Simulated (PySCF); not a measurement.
TiF4, SMILES [Ti]([F])([F])([F])[F], multiplicity 1. Heavy atoms are numbered as in [Ti:1]([F:2])([F:3])([F:4])[F:5].

Coordinates come from a B3LYP-D3(BJ)/def2-SVP optimisation. The multiplicity is an assumed one; other spin states were not compared. The isomer is the one that the SMILES or the coordinates give; other isomers of the formula were not compared.

Computed with PBE/def2-TZVP (PySCF).

ESP charges are fitted to the potential on shells at 1.4 to 2.0 van der Waals radii. Atomic charges (e), one atom of each kind:

```csv
atom,meta-Löwdin,ESP fit,IAO
Ti1,1.53,[?],1.57
F2,-0.38,[?],-0.39
```

Problem. Complete the blanks. (Estimate from the structure and the level; the computed values follow.)

Solution. 
- Ti1, ESP fit: 1.24
- F2, ESP fit: -0.31
